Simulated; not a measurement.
Someone meant to run the program with HF/STO-3G on H$_{4}$GeO$_{4}$, charge -1, doublet, geometry from GFN2-xTB (a state made from the parent by changing its charge; the spin is typed, not shown lowest) (a gas-phase anion, which may not be bound at this level).

Here is a job for the program.
Input:
```yaml
crystal:
  periodic: [false, false, false]
  atoms:
    - {symbol: O, position_ang: [0.48967851, 1.35799753, -0.98453359]}
    - {symbol: Ge, position_ang: [0.09061734, -0.24082060, -0.04391532]}
    - {symbol: O, position_ang: [-1.12653518, 0.33448439, 1.29316952]}
    - {symbol: O, position_ang: [-1.42526134, -0.85147881, -1.34349784]}
    - {symbol: O, position_ang: [1.78408963, -0.10212726, 1.16960110]}
    - {symbol: H, position_ang: [-0.20776662, 1.41946446, -1.63101439]}
    - {symbol: H, position_ang: [-0.56105738, 0.62372796, 2.00360483]}
    - {symbol: H, position_ang: [-2.17725180, -0.82672429, -0.75779832]}
    - {symbol: H, position_ang: [2.27054805, 0.57878436, 0.71258474]}
basis:
  gaussian:
    orbitals: STO-3G
hamiltonian:
  xc: hf
total_charge: -1
magnetization: {spin_polarized: true, initial_magnetization: 3}
```

What the program printed (banner, timings and long lists left out):

```
Functional definition: HF
527 factors; integrals over basis functions are off by at most 3.1e-5 eV
mean field evaluation 1: about -63911.5159 eV, gradient 2.0e1 eV
mean field evaluation 2: about -63911.7586 eV, gradient 2.0e1 eV
mean field evaluation 4: about -63915.6399 eV, gradient 2.3e0 eV
mean field evaluation 8: about -63915.9627 eV, gradient 6.7e-1 eV
mean field evaluation 16: about -63918.1749 eV, gradient 1.4e-1 eV
mean field evaluation 32: about -63916.2840 eV, gradient 1.8e0 eV
mean field evaluation 64: about -63916.2751 eV, gradient 9.0e0 eV
mean field evaluation 96: about -63916.3382 eV, gradient 7.4e0 eV
mean field evaluation 128: about -63915.7985 eV, gradient 5.0e0 eV
mean field evaluation 160: about -63912.2463 eV, gradient 1.4e1 eV
mean field evaluation 192: about -63913.9313 eV, gradient 4.8e0 eV
mean field evaluation 224: about -63915.7339 eV, gradient 7.3e-2 eV
mean field -63918.17129662 eV, -2348.9494698583 hartree, gradient 2.6e-5 eV, S^2 3.808236; 8 other end points of the search recorded, 0 dependent functions left out
reference -63918.17129662 eV, -2348.9494698583 hartree; 36, 33 occupied and 6, 9 virtual orbitals, 527 factors
Total energy: -63918.17129662 eV, -2348.9494698583 hartree
```

Question: Why isn't this the intended calculation, and what should change?

Answer: 3 unpaired electrons were typed, another state of the same parity. The run ends without an error, but with the wrong result: -2348.94947 Eh against -2349.23663 Eh for the correct input (180.2 kcal/mol). Signs: <S^2> 3.81 in place of 0.83. Mend: 1.
```diff
 total_charge: -1
-magnetization: {spin_polarized: true, initial_magnetization: 3}
+magnetization: {spin_polarized: true, initial_magnetization: 1}
```
